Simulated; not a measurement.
The structure below was handed to an optimiser as a first guess. H8Si4 (intended: SMILES [SiH2]1[SiH2][SiH2][SiH2]1), flat 2D drawing taken as the geometry.

```xyz
12

Si     1.5789     0.0000     0.0000
Si     0.0000    -1.5789     0.0000
Si    -1.5789     0.0000     0.0000
Si     0.0000     1.5789     0.0000
H      2.6185     1.0396     0.0000
H      2.6185    -1.0396     0.0000
H      1.0396    -2.6185     0.0000
H     -1.0396    -2.6185     0.0000
H     -2.6185    -1.0396     0.0000
H     -2.6185     1.0396     0.0000
H     -1.0396     2.6185     0.0000
H      1.0396     2.6185     0.0000
```
Charge 0, spin multiplicity 1.

### Question
Does this structure survive relaxation with PBE/def2-TZVP, restricted as run, and what comes out?

### Answer
After 6 energy evaluations the energy has fallen by 1.46 eV and the intended bonds are there. The end point (D4h): saddle of order 5, the four largest imaginary frequencies being 743i, 418i, 418i, 133i cm⁻¹. The lowest imaginary mode moves all eight hydrogens equally, out of the plane. The symmetry of the start probably held the run here.
Displaced along the imaginary mode, the structure relaxes by a further 6.21 eV and now the bonds are those of the previous point (now against before: Si–Si 2.38 against 2.50 Å; sorted bond angles differing by up to 62°). The end point (D4h): first-order saddle, 70i cm⁻¹. The lowest imaginary mode puckers the flat Si ring, moving the SiH₂ groups alternately up and down.
Pushed off the saddle, the structure relaxes by a further 0.063 eV and now the bonds are those of the previous point (now against before: another conformation, Si–Si–Si–Si torsions 26° against 0°). The end point (D2d): minimum.

Final geometry:
```xyz
12

Si     1.6239    -0.0003     0.2774
Si    -0.0003    -1.6239    -0.2772
Si    -1.6239     0.0003     0.2774
Si     0.0003     1.6239    -0.2772
H      1.8458    -0.0003     1.7607
H      2.9533    -0.0006    -0.4127
H     -0.0003    -1.8458    -1.7605
H     -0.0006    -2.9533     0.4129
H     -1.8458     0.0003     1.7607
H     -2.9533     0.0006    -0.4127
H      0.0003     1.8458    -1.7605
H      0.0006     2.9533     0.4129
```

Bonds are judged by distance (1.2 times the sum of covalent radii, 1.32 for bridging hydrogen, 1.5 where pieces are held stiffly; atoms across a flat four-ring of two O, N, S or halogen bridges, and doubly bridged s-block atoms, are not joined).
